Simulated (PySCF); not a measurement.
## Where the electron goes

Species: cyclohexylamine, C6H13N.
Geometry (PBE0-D3(BJ)/def2-SVP, Å), atoms numbered from 1 in this order:
```
atom  x, y, z in Å
N1     2.254   -0.428    0.134
C2     0.839   -0.155    0.309
C3     0.016   -1.267   -0.334
C4    -1.483   -1.055   -0.156
C5    -1.923    0.310   -0.675
C6    -1.118    1.431   -0.028
C7     0.380    1.212   -0.211
H8     2.484   -0.403   -0.859
H9     2.809    0.308    0.567
H10    0.635   -0.183    1.397
H11    0.255   -1.296   -1.415
H12    0.338   -2.235    0.080
H13   -2.044   -1.859   -0.660
H14   -1.733   -1.132    0.918
H15   -1.778    0.345   -1.770
H16   -3.001    0.459   -0.501
H17   -1.417    2.410   -0.438
H18   -1.349    1.466    1.052
H19    0.635    1.274   -1.286
H20    0.954    2.010    0.291
```

Method used: TDDFT wB97X-D/def2-SVPD, vertical, gas phase, core orbitals frozen in the response (PySCF).

Frontier orbitals with the atoms that hold most of them (Löwdin shares over 4%, at most four atoms; ? is withheld):

| orbital | ε (eV) | atoms |
| --- | --- | --- |
| LUMO+2 | 2.84 | H10 13%, H15 11%, H11 8%, H9 8% |
| LUMO+1 | 2.76 | H8 12%, H14 9%, H19 9%, C4 8% |
| LUMO | ? | C7 11%, C6 9%, C5 8%, H20 8% |
| HOMO | -8.72 | ? |
| HOMO-1 | -10.40 | ? |
| HOMO-2 | -10.73 | C4 14%, C5 14%, C3 14%, C6 8% |
| HOMO-3 | -10.88 | C5 17%, C4 14%, C3 13%, H16 10% |

(1) Give the leading atoms of the HOMO-1.

(2) Give the leading atoms of the HOMO.

(3) What is the LUMO energy, and the HOMO–LUMO gap?

Results:

(1) C3 (bonded to 2 C and 2 H) 12%; C5 (bonded to 2 C and 2 H) 12%; C2 (bonded to 2 C, N and H) 12%; C4 (bonded to 2 C and 2 H) 11%.

(2) N1 (bonded to C and 2 H) 57%; C2 (bonded to 2 C, N and H) 11%; C7 (bonded to 2 C and 2 H) 9%; H9 (bonded to N) 6%. By element: nitrogen 57%, carbon 21% or more, hydrogen 6% or more.

(3) ε(LUMO) = 2.44 eV; the gap is 11.16 eV (0.4102 hartree).

How does S1 compare with the orbital gap of 11.16 eV?

S1 is at 6.67 eV (f = 0.032), 4.49 eV below the gap, made of HOMO→LUMO (40%), HOMO→LUMO+1 (36%), HOMO→LUMO+2 (11%). Without the coupling terms of the response equations the lowest excitation would equal the gap.

Next come S2 at 7.44 eV (f 0.0085), HOMO→LUMO+2 (56%), HOMO→LUMO+1 (25%), HOMO→LUMO+6 (11%); S3 at 7.88 eV (f 0.0025), HOMO→LUMO (46%), HOMO→LUMO+4 (16%), HOMO→LUMO+1 (13%); S4 at 8.11 eV (f 0.015), HOMO→LUMO+3 (66%), HOMO→LUMO+5 (20%); S5 at 8.76 eV (f 0.0035), HOMO→LUMO+7 (23%), HOMO→LUMO+9 (13%), HOMO-1→LUMO (13%).

Löwdin shares depend on the basis, the more so with diffuse functions.

On an x86-64 server with one thread, no GPU, shared host, this took 1.8 min.

One conformer stands for the species.
